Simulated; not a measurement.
Md44+, configuration [Kr] 4d10 4f11.

Calculated with a radial shooting solver on a logarithmic mesh with Libxc functionals: Dirac Kohn-Sham, PBE, spin-unpolarised, spherical densities, point nucleus; open shells are shared between the two j in proportion to 2j + 1.

Energy parts (eV):
| part | energy |
|---|---|
| total | -945177.56 |
| kinetic | 1243285.09 |
| electron-nucleus | -2413800.78 |
| Hartree | 238965.88 |
| exchange-correlation | -13627.75 |

Orbitals (lengths in bohr, moments of r in powers of bohr; <r^-3> diverges for s and p1/2):
orbital     occ.  eigenvalue (eV)  <1/r>      <r>  <r^-3>
1s1/2          2        -148020.5  148.2  0.01177       -
2s1/2          2        -30084.65  38.29  0.04851       -
2p1/2          2        -29136.19  38.07  0.03873       -
2p3/2          4        -22959.64  25.43  0.05028   49930
3s1/2          2        -9068.514  13.76   0.1267       -
3p1/2          2        -8643.515  13.62   0.1184       -
3p3/2          4        -7175.447  10.25   0.1388   13020
3d3/2          4        -6540.421  10.15   0.1190    2341
3d5/2          6        -6260.317  9.551   0.1248    1696
4s1/2          2        -3588.359  6.032   0.2684       -
4p1/2          2        -3392.686  5.915   0.2647       -
4p3/2          4        -2967.949  4.773   0.2999    3884
4d3/2          4        -2669.987  4.624   0.2905   680.7
4d5/2          6        -2592.345  4.416   0.3000   481.2
4f5/2    4.71429        -2209.063  4.215   0.2762   130.0
4f7/2    6.28571        -2186.044  4.137   0.2805   120.4

The highest occupied level is 4f7/2 at -2186.0 eV. For comparison, the ionisation energy in NIST's Atomic Spectra Database is 2110 eV (theoretical). In exact Kohn-Sham theory the highest level is minus the ionisation energy, but local and semilocal functionals leave it too shallow, through self-interaction and a potential that decays too fast; potentials with the right tail come closer. The density falls to 0.001 e/bohr^3 at r = 0.92 bohr. Summed over all electrons, <r^2> = 3.071 bohr^2, which gives a Langevin (diamagnetic) susceptibility term of -2.43 x 10^-6 cm^3/mol.

Beside tabulated values, note that spin-unpolarised runs miss the spin-polarisation part of the exchange energy of open shells.

Timing: the run behind this took 0.12 s of wall time on one thread (processor not recorded).
